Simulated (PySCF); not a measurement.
Vertical excitations of a molecule C₄H₁₀N, multiplicity 2 from TDA-PBE/def2-SVPD in PySCF, as energy in eV (oscillator strength): 2.25 (0.000), 4.46 (0.000), 4.60 (0.006), 5.00 (0.001), 5.14 (0.000), 5.89 (0.013), 5.94 (0.009), 5.95 (0.008), 5.99 (0.024), 6.37 (0.023). The structure is a stationary point at B3LYP-D3(BJ)/def2-SVP. One conformer was computed; it need not be the lowest.

**Question.** Identify the compound among the candidates.
(A) CC(C)(C)[NH]
(B) [CH2]C(C)(C)N
(C) CC[N]CC
(D) [CH2]CNCC

**Answer.** A, CC(C)(C)[NH]
